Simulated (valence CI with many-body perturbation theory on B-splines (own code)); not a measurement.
**A CI+MBPT run for Rn79+**

Computed by relativistic CI+MBPT: five valence electrons over a frozen Dirac-Fock core [He], a basis of 9 s, 9 p, 8 d, 6 f, 3 g, 1 h functions for each j, with the one-electron correlation potential Σ1 (screened to all orders), the two-electron term Σ2, the three-electron term Σ3, Breit, model QED; selected single and double excitations, second order for the rest (own B-spline code, finite nucleus).

Command, and the settings that its task file holds:

```sh
python run_cv.py task.json out
```

```
atom Rn  Z=86  mass_number=222  rms_radius_fm=5.6915
core [He]
valence 2s2 2p3
avg = 1
basis = M
breit = 1
cap = 40000
capref = 1200
cscale = 1
de = 0.0
dress = 0
eps = 2e-08
h = 0.27
hh = 1
l2 = 3
lcore = 6
maxit = 60
n2 = 5
natural = 1
nlev = 45
nno = [5, 5, 5, 4, 2, 1]
nroot = 26
nsp = [4, 4, 3, 2, 1, 0]
pt2 = 1
qed = 1
rpa = 1
s1 = 1
s2 = 1
s3 = 1
screen = 1
tol = 2e-05
```

Task: Roughly how long does this run take on one core of Arm Neoverse V2, and how much memory?

Result: 2.5 min on 1 thread of Arm Neoverse V2, with other jobs on the host, peak memory 1.2 GiB.

Log. The first blocks belong to the next ion, which gives the ionisation energy. Fields: 2J, parity (1 odd), roots, reference size, generating configurations, candidates as configurations/state functions, variational space P, stored matrix elements, Davidson steps; e2 is the range of second-order energies in hartree. The first line gives the box (bohr), its intervals, the orbitals and the steps of their self-consistent field. Window is the range of levels sought, series limit the energy at which the first omitted orbital would enter, core excitation an estimate of the first excitation out of the core, left out the lowest levels not solved, and shifts from estimates the range by which levels moved from their first estimate, all in cm⁻¹.

```
rmax 1.1 intervals 53 orbitals 63 references ['2s2 2p3', '2s 2p4', '2p5'] scf 2 t 0.4
2J=0 par=0 roots 2 ref 28 generators 3 cand 3355/4621 P 1976/2806 nnz 1.1e+06 it 4
2J=0 par=0 roots 2 ref 28 generators 4 cand 1405/1843 P 2271/3251 nnz 1.4e+06 it 4
   second order: generators 4 cand 1110/1398 e2 -0.00001 -0.00000
reference levels 619, estimated 393, window 127680746 1/cm; series limit 156354487, core excitation 662717092
2J=3 par=1 roots 16 ref 100 generators 11 cand 25879/183028 P 2076/7999 nnz 5e+06 it 5
2J=3 par=1 roots 16 ref 100 generators 16 cand 29866/233115 P 7375/39987 nnz 7.6e+07 it 7
   second order: generators 24 cand 26091/216870 e2 -0.00553 -0.00102
2J=5 par=1 roots 10 ref 85 generators 7 cand 24908/218176 P 1882/7999 nnz 5.8e+06 it 5
2J=5 par=1 roots 10 ref 85 generators 12 cand 29102/282018 P 6457/39979 nnz 8.3e+07 it 5
   second order: generators 19 cand 27515/280069 e2 -0.00482 -0.00284
2J=1 par=1 roots 11 ref 66 generators 9 cand 22444/100920 P 2844/7999 nnz 4.2e+06 it 5
2J=1 par=1 roots 11 ref 66 generators 14 cand 25634/120196 P 10305/39996 nnz 7.1e+07 it 5
   second order: generators 25 cand 25909/133612 e2 -0.00103 -0.00016
2J=5 par=0 roots 12 ref 75 generators 9 cand 26577/223229 P 2053/8000 nnz 5.7e+06 it 5
2J=5 par=0 roots 12 ref 75 generators 13 cand 29781/281086 P 6760/39998 nnz 8.3e+07 it 8
   second order: generators 23 cand 28100/282745 e2 -0.00557 -0.00234
2J=1 par=0 roots 12 ref 61 generators 10 cand 22472/101095 P 2882/8000 nnz 4.4e+06 it 7
2J=1 par=0 roots 12 ref 61 generators 14 cand 24862/114410 P 10443/39997 nnz 6.9e+07 it 7
   second order: generators 23 cand 19582/96614 e2 -0.00111 -0.00013
2J=3 par=0 roots 15 ref 85 generators 9 cand 25857/183143 P 1993/7998 nnz 5.4e+06 it 5
2J=3 par=0 roots 15 ref 85 generators 13 cand 29101/222868 P 7265/39998 nnz 7.8e+07 it 9
   second order: generators 22 cand 26798/217833 e2 -0.00508 -0.00172
2J=7 par=1 roots 5 ref 54 generators 4 cand 16850/164680 P 1824/7983 nnz 5.5e+06 it 5
2J=7 par=1 roots 5 ref 54 generators 7 cand 20901/232668 P 5714/39991 nnz 1.1e+08 it 5
   second order: generators 13 cand 22487/256492 e2 -0.00171 -0.00065
2J=7 par=0 roots 5 ref 40 generators 4 cand 19158/184502 P 1880/7997 nnz 5.7e+06 it 5
2J=7 par=0 roots 5 ref 40 generators 6 cand 19743/201339 P 5831/39973 nnz 9.7e+07 it 5
   second order: generators 10 cand 18199/187356 e2 -0.00233 -0.00127
2J=9 par=0 roots 2 ref 18 generators 4 cand 12946/124612 P 1768/7990 nnz 6.8e+06 it 5
2J=9 par=0 roots 2 ref 18 generators 4 cand 11941/119140 P 5475/39987 nnz 1.3e+08 it 5
   second order: generators 5 cand 8892/88755 e2 -0.00037 -0.00011
2J=9 par=1 roots 2 ref 22 generators 3 cand 11454/120557 P 1708/8000 nnz 6.3e+06 it 4
2J=9 par=1 roots 2 ref 22 generators 3 cand 10441/115077 P 5090/39981 nnz 1.3e+08 it 5
   second order: generators 5 cand 12208/132128 e2 -0.00031 -0.00018
left out: unestimated 154773383, estimated 142283288, shifts from estimates -174 to 195
operators 0.1
```

The Davidson iterations converged.

No measured spectrum was set against this ion. As an estimate, large intervals hold to a few tenths of a per cent, small ones and those within an open d or f shell to about a per cent. Among the levels kept, up to 1200 cm⁻¹ of a level comes from second order outside the variational space, and about a tenth of that is noise between levels of different J, which matters for small intervals.

- Valence energy: -4833.839 hartree
- Ionisation energy: 22997 eV (NIST: 22990 ± 140 eV (theoretical))
- Reference configurations for the orbitals: 2s2 2p3, 2s 2p4, 2p5
- Radial orbitals: 63
- Box radius: 1.054 bohr
- Largest variational space: 39998
- Lowest levels: (2s^2 2p1/2^2 2p3/2) J=3/2 0.0, (2s^2 2p1/2 2p3/2^2) J=3/2 2833.3, (2s^2 2p1/2 2p3/2^2) J=5/2 2855.6, (2s^2 2p1/2 2p3/2^2) J=1/2 2924.5, (2s 2p1/2^2 2p3/2^2) J=5/2 3277.3, (2s 2p1/2^2 2p3/2^2) J=1/2 3409.5, (2s 2p1/2^2 2p3/2^2) J=3/2 3410.6, (2s^2 2p3/2^3) J=3/2 5766.7, (2s 2p1/2 2p3/2^3) J=3/2 [a] 6147.1, (2s 2p1/2 2p3/2^3) J=5/2 6190.6, (2s 2p1/2 2p3/2^3) J=1/2 6277.8, (2s 2p1/2 2p3/2^3) J=3/2 [b] 6283.2, (2p1/2^2 2p3/2^3) J=3/2 6773.0, (2s 2p3/2^4) J=1/2 9137.2 eV

Levels are named by their leading jj configuration (3d3/2^4 stands for four electrons in 3d with j = 3/2), which in mixed levels can hold well under half, so a name can repeat and another be missing. Letters in brackets count levels of one name in rising energy.
